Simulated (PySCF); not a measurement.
CH$_{2}$N, charge -1, singlet, geometry from GFN2-xTB (a state made from the parent by changing its charge). Base run: MP2/pcseg-1 run with PySCF.

Here is a job for PySCF.
```python
from pyscf import gto, scf, mp

mol = gto.Mole()
mol.atom = '''
    C    -0.45183681    0.10092825    0.01790786
    N     0.72065463   -0.16097496   -0.02856204
    H    -1.37137547   -0.66351356    0.09251009
    H    -0.96218607    1.18476876   -0.00002295
'''
mol.basis = 'pcseg-1'
mol.charge = -1
mol.verbose = 4
mol.build()

mf = scf.RHF(mol)
mf.kernel()

pt = mp.MP2(mf)
pt.kernel()
print('E(MP2) = %.10f' % pt.e_tot)
```

The base run was repeated with changes; each row names its change, and settings that it needs were set with it.

```tsv
change	ΔE vs base (mEh)	MP2 correlation (Eh)	basis functions
base	0.000	-0.30942	38
method = ccsd	-16.514	-0.30942	38
method = cisd	10.161	-	38
frozen = 2	4.889	-0.30453	38
frozen = 3	66.873	-0.24255	38
density fitting = JK and correlation	0.072	-0.30939	38
method = ccsd(t)	-28.149	-0.30942	38
cart = on	-7.437	-0.31591	40
frozen = 1	2.279	-0.30714	38
```
